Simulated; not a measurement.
input.yaml

```yaml
crystal:
  periodic: [false, false, false]
  atoms:
    - { symbol: B, position_ang: [0.009117, -0.192426, 0.238056] }
    - { symbol: Cl, position_ang: [0.220689, 0.790169, 1.806366] }
    - { symbol: H, position_ang: [0.931582, -0.05347, -0.507721] }
    - { symbol: F, position_ang: [-1.234539, -0.08022, -0.303257] }
    - { symbol: "N", position_ang: [0.069888, -1.748968, 0.774437] }
    - { symbol: H, position_ang: [-0.066774, -2.395704, 0.007407] }
    - { symbol: H, position_ang: [0.955277, -1.949422, 1.219811] }
    - { symbol: H, position_ang: [-0.665941, -1.898759, 1.454401] }
basis:
  gaussian: { orbitals: "6-31G*" }
hamiltonian:
  xc: { name: BHLYP }
  dispersion: d4
neb:
  order_check: false
  images: 9
  f_tol: 0.05
  max_iterations: 60
  final_atoms:
    - { symbol: B, position_ang: [0.07646069, -0.62298845, -0.54660389] }
    - { symbol: Cl, position_ang: [-0.30102859, -0.06826186, 3.32200734] }
    - { symbol: H, position_ang: [1.01490835, 0.02938773, -0.85960069] }
    - { symbol: F, position_ang: [-1.104775, -0.37582691, -1.09154789] }
    - { symbol: "N", position_ang: [0.17756632, -1.6314982, 0.42470749] }
    - { symbol: H, position_ang: [-0.56937352, -2.28873315, 0.56525923] }
    - { symbol: H, position_ang: [1.07237925, -1.97252925, 0.72163061] }
    - { symbol: H, position_ang: [-0.14683852, -0.59834992, 2.15364779] }
  initial_path:
    images:
      - { positions_ang: [[0.009117, -0.192426, 0.238056], [0.220689, 0.790169, 1.806366], [0.931582, -0.05347, -0.507721], [-1.234539, -0.08022, -0.303257], [0.069888, -1.748968, 0.774437], [-0.066774, -2.395704, 0.007407], [0.955277, -1.949422, 1.219811], [-0.665941, -1.898759, 1.454401]] }
      - { positions_ang: [[-0.00592764, -0.15745775, 0.18628868], [0.1765407, 0.63968091, 1.88260069], [0.93422003, -0.03877303, -0.53565914], [-1.23300996, -0.08264217, -0.37154356], [0.07973618, -1.7491986, 0.73971331], [-0.12839867, -2.42587331, 0.0270739], [0.90810312, -1.94882566, 1.26629638], [-0.51196476, -1.7657104, 1.49472975]] }
      - { positions_ang: [[-0.02097227, -0.12248949, 0.13452136], [0.13239241, 0.48919283, 1.95883537], [0.93685806, -0.02407607, -0.56359728], [-1.23148092, -0.08506435, -0.43983013], [0.08958436, -1.74942919, 0.70498962], [-0.19002334, -2.45604261, 0.04674079], [0.86092924, -1.94822932, 1.31278177], [-0.35798852, -1.6326618, 1.5350585]] }
      - { positions_ang: [[-0.03601691, -0.08752124, 0.08275404], [0.08824411, 0.33870474, 2.03507006], [0.93949608, -0.0093791, -0.59153542], [-1.22995188, -0.08748652, -0.50811669], [0.09943254, -1.74965979, 0.67026593], [-0.25164801, -2.48621192, 0.06640769], [0.81375536, -1.94763298, 1.35926715], [-0.20401228, -1.49961319, 1.57538725]] }
      - { positions_ang: [[-0.05106155, -0.05255299, 0.03098672], [0.04409581, 0.18821666, 2.11130474], [0.94213411, 0.00531787, -0.61947356], [-1.22842285, -0.0899087, -0.57640326], [0.10928072, -1.74989039, 0.63554224], [-0.31327268, -2.51638122, 0.08607459], [0.76658148, -1.94703664, 1.40575253], [-0.05003604, -1.36656459, 1.61571599]] }
      - { positions_ang: [[-0.06610618, -0.01758473, -0.0207806], [-5.248e-05, 0.03772857, 2.18753943], [0.94477214, 0.02001483, -0.6474117], [-1.22689381, -0.09233087, -0.64468982], [0.11912889, -1.75012098, 0.60081855], [-0.37489735, -2.54655053, 0.10574149], [0.71940759, -1.9464403, 1.45223792], [0.1039402, -1.23351599, 1.65604474]] }
      - { positions_ang: [[-0.03759281, -0.13866548, -0.12594526], [-0.0602477, 0.01653049, 2.41443301], [0.95879938, 0.02188941, -0.6898495], [-1.20247005, -0.14903008, -0.73406143], [0.13081638, -1.72639643, 0.56559634], [-0.41379259, -2.49498705, 0.19764504], [0.79000193, -1.95165809, 1.30611645], [0.05378445, -1.10648277, 1.75556535]] }
      - { positions_ang: [[-0.00907943, -0.25974622, -0.23110992], [-0.12044293, -0.0046676, 2.64132659], [0.97282663, 0.02376399, -0.7322873], [-1.17804628, -0.20572929, -0.82343305], [0.14250387, -1.70267187, 0.53037412], [-0.45268782, -2.44342358, 0.28954858], [0.86059626, -1.95687588, 1.15999499], [0.00362871, -0.97944956, 1.85508596]] }
      - { positions_ang: [[0.01943394, -0.38082696, -0.33627457], [-0.18063815, -0.02586569, 2.86822018], [0.98685387, 0.02563857, -0.77472509], [-1.15362252, -0.26242849, -0.91280466], [0.15419135, -1.67894731, 0.49515191], [-0.49158305, -2.3918601, 0.38145213], [0.93119059, -1.96209367, 1.01387353], [-0.04652703, -0.85241634, 1.95460657]] }
      - { positions_ang: [[0.04794732, -0.50190771, -0.44143923], [-0.24083337, -0.04706378, 3.09511376], [1.00088111, 0.02751315, -0.81716289], [-1.12919876, -0.3191277, -1.00217627], [0.16587884, -1.65522276, 0.4599297], [-0.53047829, -2.34029662, 0.47335568], [1.00178492, -1.96731146, 0.86775207], [-0.09668277, -0.72538313, 2.05412718]] }
      - { positions_ang: [[0.07646069, -0.62298845, -0.54660389], [-0.30102859, -0.06826186, 3.32200734], [1.01490835, 0.02938773, -0.85960069], [-1.104775, -0.37582691, -1.09154789], [0.17756632, -1.6314982, 0.42470749], [-0.56937352, -2.28873315, 0.56525923], [1.07237925, -1.97252925, 0.72163061], [-0.14683852, -0.59834992, 2.15364779]] }
```

Launched with:

```bash
$ dft run input.yaml --threads 2 --pin off --max-ram 3072MiB --backend cpu --events-out ev --progress --plain --runs-dir out
```

Hardware: 2 threads of AMD EPYC (Zen 3), with other jobs on the host.

Question: Roughly how long does this run take, and how much memory?

Answer: 9.7 min, with a peak of 0.15 GiB, for 19 band iterations.
